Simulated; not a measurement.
Task: Po I, configuration [Hg] 6p3 7p1 (not the ground configuration). Calculated with a radial shooting solver on a logarithmic mesh with Libxc functionals: scalar-relativistic Kohn-Sham, SCAN, spin-polarised, spherical densities, finite nucleus; open shells are filled with parallel spins first (spin-orbit coupling, left out, can overturn this in heavy ions); meta-GGA in the generalised Kohn-Sham scheme; Fermi nuclear charge, rms radius 5.5628 fm. Some entries of the table are withheld. Estimate them.

orbital,occ.,eigenvalue (eV),<r> (bohr)
1s up,1,-93324.27,0.01554
1s down,1,-93324.22,0.01554
2s up,1,-16879.34,0.06536
2s down,1,-16879.31,0.06536
2p up,3,-14399.06,0.05967
2p down,3,-14399.02,0.05967
3s up,1,-4114.435,0.1686
3s down,1,-4114.399,0.1686
3p up,3,-3404.641,0.1710
3p down,3,-3404.598,0.1710
3d up,5,-2700.095,0.1552
3d down,5,-2700.048,0.1552
4s up,1,-967.8188,0.3699
4s down,1,-967.7721,0.3699
4p up,3,-734.2869,0.3950
4p down,3,-734.2443,0.3950
4d up,5,-469.4370,0.4142
4d down,5,-469.3754,0.4142
4f up,7,-179.8734,0.4291
4f down,7,-179.7768,0.4290
5s up,1,-179.7764,0.8107
5s down,1,-179.7696,0.8119
5p down,3,-113.5126,0.9209
5p up,3,-113.4312,0.9208
5d up,5,-38.9389,1.178
5d down,5,-38.6503,1.166
6s up,1,-23.0121,2.048
6s down,1,-20.6599,1.994
6p up,3,-10.8662,2.597
7p up,1,-1.2906,(1)

Result: 
(1) 7p up <r> (bohr): 8.782

Cost: the run behind this took 0.57 s on one thread (processor not recorded).
